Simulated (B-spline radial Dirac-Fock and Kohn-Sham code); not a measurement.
## Magnetic form factor of the 4f shell of Md⁴³⁺

System: mendelevium as Md⁴³⁺ in the configuration [Kr] 4d10 4f12.

The run's input, task.json:

```json
{"items": [{
  "Z": 101,
  "q": 43,
  "cfg": [[1, 0, 2], [2, 0, 2], [2, 1, 6], [3, 0, 2], [3, 1, 6], [3, 2, 10], [4, 0, 2], [4, 1, 6], [4, 2, 10], [4, 3, 12]],
  "A": 258,
  "rrms": 5.8921,
  "do": ["scatter"],
  "s": [0.0, 0.05, 0.1, 0.15, 0.2, 0.25, 0.3, 0.35, 0.4, 0.45, 0.5, 0.6, 0.7, 0.8, 0.9, 1.0, 1.1, 1.2, 1.4, 1.6, 1.8, 2.0, 2.5, 3.0, 3.5, 4.0, 5.0, 6.0],
  "pz": [0, 0.1, 0.2, 0.3, 0.4, 0.5, 0.6, 0.8, 1.0, 1.2, 1.4, 1.6, 1.8, 2.0, 2.5, 3.0, 4.0, 5.0, 7.0, 10.0, 15.0, 20.0, 30.0, 40.0, 60.0, 100.0],
  "hv_scatter": [5000, 8047.8, 17479.3, 20000, 50000, 100000, 500000, 1000000]
}]}
```

Command: `python xray_run.py task.json out`

The computed values come from a radial atomic solver: Dirac-Fock densities. ⟨j_K⟩ is the integral of the 4f radial density with the spherical Bessel function j_K(4πsr), s = sin θ/λ.

Hund's rules give S = 1, L = 5, J = 6 for 4f12, so g = 1.167, and the dipole approximation is F = ⟨j0⟩ + C₂⟨j2⟩ with C₂ = (2 − g)/g = 0.714.

| s (Å⁻¹) | ⟨j0⟩ | ⟨j2⟩ | ⟨j4⟩ | ⟨j6⟩ | F (dipole) |
| --- | --- | --- | --- | --- | --- |
| 0 | 1.0000 | 0.0000 | 0.0000 | 0.0000 | 1.0000 |
| 0.05 | 0.9983 | 0.0007 | 0.0000 | 0.0000 | 0.9988 |
| 0.1 | 0.9934 | 0.0027 | 0.0000 | 0.0000 | 0.9953 |
| 0.15 | 0.9851 | 0.0059 | 0.0000 | 0.0000 | 0.9894 |
| 0.2 | 0.9737 | 0.0105 | 0.0000 | 0.0000 | 0.9812 |
| 0.25 | 0.9592 | 0.0162 | 0.0001 | 0.0000 | 0.9707 |
| 0.3 | 0.9418 | 0.0230 | 0.0002 | 0.0000 | 0.9582 |
| 0.35 | 0.9215 | 0.0309 | 0.0004 | 0.0000 | 0.9436 |
| 0.4 | 0.8987 | 0.0396 | 0.0007 | 0.0000 | 0.9270 |
| 0.45 | 0.8735 | 0.0492 | 0.0010 | 0.0000 | 0.9087 |
| 0.5 | 0.8462 | 0.0594 | 0.0015 | 0.0000 | 0.8886 |
| 0.6 | 0.7860 | 0.0814 | 0.0030 | 0.0001 | 0.8441 |
| 0.7 | 0.7200 | 0.1045 | 0.0053 | 0.0002 | 0.7947 |
| 0.8 | 0.6505 | 0.1277 | 0.0085 | 0.0004 | 0.7416 |
| 0.9 | 0.5792 | 0.1499 | 0.0128 | 0.0007 | 0.6863 |
| 1 | 0.5081 | 0.1704 | 0.0180 | 0.0012 | 0.6298 |
| 1.1 | 0.4387 | 0.1884 | 0.0242 | 0.0019 | 0.5733 |
| 1.2 | 0.3726 | 0.2034 | 0.0313 | 0.0030 | 0.5179 |
| 1.4 | 0.2536 | 0.2233 | 0.0474 | 0.0061 | 0.4131 |
| 1.6 | 0.1564 | 0.2294 | 0.0647 | 0.0109 | 0.3203 |

Radial moments of the shell: ⟨r²⟩ = 0.09040, ⟨r⁴⟩ = 0.01324, ⟨r⁶⟩ = 0.002877 in powers of bohr.
